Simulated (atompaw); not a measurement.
**Pseudopotential generation for Sr (Z = 38): PAW (atompaw), PBE, scalar-relativistic.**

atompaw 4.2.0.5 input, output lines left out:

```
Sr 38
GGA-PBE scalarrelativistic loggrid 1500 logderivrange -5 5 251
5 5 4 0 0 0
5 0 1.5
5 1 0.5
4 2 0
0 0 0
c
c
c
v
v
c
c
v
v
c
v
2
2.55 2.35 1.70 1.60
n
n
y
2.7
n
custom rrkj gramschmidtortho besselshape
3 0.5 troulliermartins
1.55
2.55
1.85
2.55
2.55
2.55
```

Does this generation succeed?

No. atompaw 4.2.0.5 stopped with "atompaw: The overlap operator has at least one negative eigenvalue!": the overlap operator built from these waves and projectors is not positive definite.

The atompaw run behind this lasted 8.2 s of wall time on one thread (processor not recorded).
